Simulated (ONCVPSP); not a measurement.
# Scattering properties, ONCV potential for In

indium (In), optimised norm-conserving Vanderbilt (ONCV), made with ONCVPSP 4.0.1 (PBE, scalar-relativistic). Core [Kr] 4d10, reference 5s2 5p1. Waves: 5s: rc 2.10 bohr, ncon 4, nbas 8, qcut 3.1 1/bohr, 2 projectors, debl 1.3 Ha; 5p: rc 3.15 bohr, ncon 3, nbas 7, qcut 2.8 1/bohr, 2 projectors, debl 2.6 Ha; d scattering state at 0.21 Ha: rc 2.90 bohr, ncon 4, nbas 8, qcut 3.6 1/bohr, 2 projectors, debl 3 Ha. Local part: polynomial inside 1.90 bohr (lpopt 5, dvloc0 0 Ha). Core correction: Teter function, fcfact 1.75, rcfact 1.7.

The phase is arctan(r·R′/R) of the radial function R(r), unwrapped; energies in Ha, scanned from -2 to 5 Ha. A pole is an energy at which the radial function vanishes at the test radius. The pseudo phase is shifted by a multiple of π to meet the all-electron one at the reference energy, and phase errors are pseudo minus all-electron; the curves can meet again beyond the range given. Levels narrower than the energy grid can be missing from the lists of poles.

```
channel  radius (bohr)  reference energy (Ha)  poles, all-electron     poles, pseudo  unbroken range about the reference energy with phases within 0.05 rad  phase error 1 Ha above the reference energy (rad)
      s           2.14                  -0.30                 1.59        1.58, 1.84                                                              below 1.8                                             -0.000
      p           3.21                  -0.09           0.45, 3.09  0.44, 2.99, 3.85                                                              below 1.1                                             -0.024
      d           2.95                   0.21    -0.66, 1.61, 5.00        1.45, 4.15                                                            -0.4 to 2.2                                             -0.037
```

Note: no bound ghost flagged; GHOST(+) flagged for s at 48.9 eV, p at 94.8 eV.

Phases in the d channel:

```csv
E (Ha),all-electron,pseudo
-1.98,1.365,-1.764
-1.80,1.353,-1.774
-1.62,1.338,-1.786
-1.44,1.319,-1.800
-1.26,1.294,-1.816
-1.08,1.256,-1.836
-0.90,1.181,-1.861
-0.72,-0.055,-1.894
-0.54,-1.833,-1.939
-0.36,-1.954,-2.004
-0.18,-2.079,-2.108
0.00,-2.282,-2.295
0.18,-2.689,-2.689
0.36,-3.414,-3.429
0.54,-4.017,-4.054
0.72,-4.313,-4.353
0.90,-4.466,-4.505
1.08,-4.559,-4.597
1.26,-4.624,-4.661
1.44,-4.673,-4.711
1.62,-4.716,-4.754
1.80,-4.755,-4.796
1.98,-4.796,-4.840
2.16,-4.844,-4.893
2.34,-4.907,-4.964
2.52,-5.005,-5.077
2.70,-5.200,-5.298
2.88,-5.733,-5.864
3.06,-6.828,-6.856
3.24,-7.358,-7.358
3.42,-7.549,-7.559
3.60,-7.643,-7.666
3.78,-7.700,-7.737
3.96,-7.739,-7.794
4.14,-7.768,-7.850
4.32,-7.791,-7.922
4.50,-7.810,-8.059
4.68,-7.827,-8.640
4.86,-7.843,-10.394
```

The ONCVPSP run behind this took 5 s of wall time on one thread (processor not recorded).
